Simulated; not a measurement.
Geometry (Å), basis def2-TZVP:
```xyz
2

Ba     0.00000     0.00000    -0.60465
Cl     0.00000     0.00000     1.99178
```

Output of a run of the program:

```
WARN dft: RAYON_NUM_THREADS=1 ignored (pool sized by the plan → 1); use --threads N
Functional definition: SVWN5
integrals: 0.02 GiB planned
543 factors; their error is unknown
mean field: 0.15 GiB planned
mean field evaluation 1: about -13160.5267 eV, gradient 6.4e1 eV
mean field evaluation 2: about -12952.6317 eV, gradient 1.6e2 eV
mean field evaluation 4: about -13170.4148 eV, gradient 1.6e1 eV
mean field evaluation 8: about -13171.0649 eV, gradient 3.9e-2 eV
mean field evaluation 16: about -13171.0618 eV, gradient 4.2e-6 eV
mean field -13171.06178131 eV, -484.0275927970 hartree, gradient 4.2e-6 eV, S^2 0.000000; 0 other end points of the search recorded, 0 dependent functions left out
the calculation of the forces begins
reference -13171.06182425 eV, -484.0275943749 hartree; 13, 13 occupied and 64, 64 virtual orbitals, 543 factors
relax step   1: F+E_penalty+E_count = -13171.06178131 eV  Δ(F+E_penalty+E_count) = +0.000e0 eV  max|allowed force component| = 5.059e-1 eV/Å  Δτ_max = 0.0000 Å  (26 SCF iters, accepted)
these checks for a lower state are left out or cut short: starts, cluster_reference, orbital_swaps, neighbouring_geometries, increment
integrals: 0.02 GiB planned
543 factors; their error is unknown
mean field: 0.15 GiB planned
mean field -13171.06822055 eV, -484.0278294346 hartree, gradient 2.3e-5 eV, S^2 0.000000; 0 other end points of the search recorded, 0 dependent functions left out
the calculation of the forces begins
reference -13171.06826332 eV, -484.0278310063 hartree; 13, 13 occupied and 64, 64 virtual orbitals, 543 factors
relax step   2: F+E_penalty+E_count = -13171.06822055 eV  Δ(F+E_penalty+E_count) = -6.439e-3 eV  max|allowed force component| = 3.711e-1 eV/Å  Δτ_max = 0.0370 Å  (28 SCF iters, accepted)
these checks for a lower state are left out or cut short: starts, cluster_reference, orbital_swaps, neighbouring_geometries, increment
integrals: 0.02 GiB planned
543 factors; their error is unknown
mean field: 0.15 GiB planned
mean field evaluation 32: about -13171.0735 eV, gradient 1.2e-5 eV
mean field -13171.07348506 eV, -484.0280229015 hartree, gradient 1.2e-5 eV, S^2 0.000000; 0 other end points of the search recorded, 0 dependent functions left out
the calculation of the forces begins
reference -13171.07352782 eV, -484.0280244730 hartree; 13, 13 occupied and 64, 64 virtual orbitals, 543 factors
relax step   3: F+E_penalty+E_count = -13171.07348506 eV  Δ(F+E_penalty+E_count) = -5.265e-3 eV  max|allowed force component| = 1.724e-2 eV/Å  Δτ_max = 0.0138 Å  (29 SCF iters, accepted)
these checks for a lower state are left out or cut short: starts, cluster_reference, orbital_swaps, neighbouring_geometries, increment
integrals: 0.02 GiB planned
543 factors; their error is unknown
mean field: 0.15 GiB planned
mean field -13171.07349702 eV, -484.0280233413 hartree, gradient 1.1e-5 eV, S^2 0.000000; 0 other end points of the search recorded, 0 dependent functions left out
the calculation of the forces begins
reference -13171.07353979 eV, -484.0280249129 hartree; 13, 13 occupied and 64, 64 virtual orbitals, 543 factors
relax step   4: F+E_penalty+E_count = -13171.07349702 eV  Δ(F+E_penalty+E_count) = -1.197e-5 eV  max|allowed force component| = 2.201e-3 eV/Å  Δτ_max = 0.0008 Å  (29 SCF iters, accepted)
integrals: 0.02 GiB planned
543 factors; their error is unknown
mean field: 0.15 GiB planned
mean field -13171.07349702 eV, -484.0280233413 hartree, gradient 1.3e-5 eV, S^2 0.000000; 1 other end points of the search recorded, 0 dependent functions left out
the calculation of the forces begins
reference -13171.07353979 eV, -484.0280249129 hartree; 13, 13 occupied and 64, 64 virtual orbitals, 543 factors
Total energy: -13171.07353979 eV, -484.0280249129 hartree
Atom 0 at    -0.000000    -0.000000    -0.582199 Å, force     0.000000    -0.000000     0.002201 eV/Å
Atom 1 at     0.000000     0.000000     1.969331 Å, force     0.000000    -0.000000    -0.002201 eV/Å
Dipole moment:    -0.000000    -0.000000    -1.641462 e Å
```

Write an input that produces this run.

This is not unique; one that fits is 
Input:
```yaml
crystal:
  periodic: [false, false, false]
  atoms:
    - {symbol: Ba, position_ang: [-0.00000000, -0.00000000, -0.60464707]}
    - {symbol: Cl, position_ang: [0.00000000, 0.00000000, 1.99177858]}
basis:
  gaussian:
    orbitals: def2-TZVP
hamiltonian:
  xc: {name: SVWN5}
total_charge: 1
relax: {f_tol: 0.003, max_steps: 100}
```
